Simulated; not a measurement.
This geometry of CH₆ClFN₂Si (12 atoms, charge 0, multiplicity 1) is a first-order saddle point.

Computed with RKS PBE-D4/def2-SVP.

```xyz
12
Properties=species:S:1:pos:R:3
N -1.309 -0.712 -0.568
C -0.381 -0.904 0.551
F -1.124 -0.964 1.724
Si 0.822 0.602 0.591
N 1.055 0.984 -1.080
Cl -0.077 2.096 1.756
H -2.203 -1.150 -0.303
H -0.967 -1.237 -1.383
H 0.195 -1.866 0.485
H 2.150 0.305 1.219
H 1.737 1.694 -1.357
H 0.178 1.096 -1.602
```

Which two structures does it join? (They come from a converged band through this point; their orientation in space is the band's.)

No bond is made or broken. The dihedral H8–N1–C2–Si4 goes from -52 to 177°.

Image 0:

```xyz
12
Properties=species:S:1:pos:R:3
N -0.593 -1.645 -0.431
C -0.652 -0.683 0.593
F -1.769 0.238 0.466
Si 0.876 0.460 0.507
N 0.653 1.255 -1.017
Cl 0.864 1.698 2.202
H -1.402 -2.276 -0.461
H -0.434 -1.226 -1.355
H -0.791 -1.176 1.579
H 2.199 -0.239 0.501
H 1.392 1.848 -1.402
H -0.266 1.692 -1.147
```

Image 10:

```xyz
12
Properties=species:S:1:pos:R:3
N -1.419 -0.826 -0.363
C -0.169 -1.073 0.247
F -0.248 -1.733 1.514
Si 0.748 0.583 0.502
N 1.159 1.179 -1.066
Cl -0.619 1.775 1.588
H -2.002 -0.197 0.205
H -1.947 -1.680 -0.577
H 0.434 -1.743 -0.407
H 1.986 0.485 1.333
H 1.737 2.016 -1.167
H 0.418 1.158 -1.774
```

How far does it lie above each of them?

10.7 kcal/mol above the first and 11.2 kcal/mol above the second. This is the barrier of this one path; another mechanism may lie lower.

The run took 6.9 min on 2 threads of Arm Neoverse V1, on a shared host, peak memory 0.18 GiB.
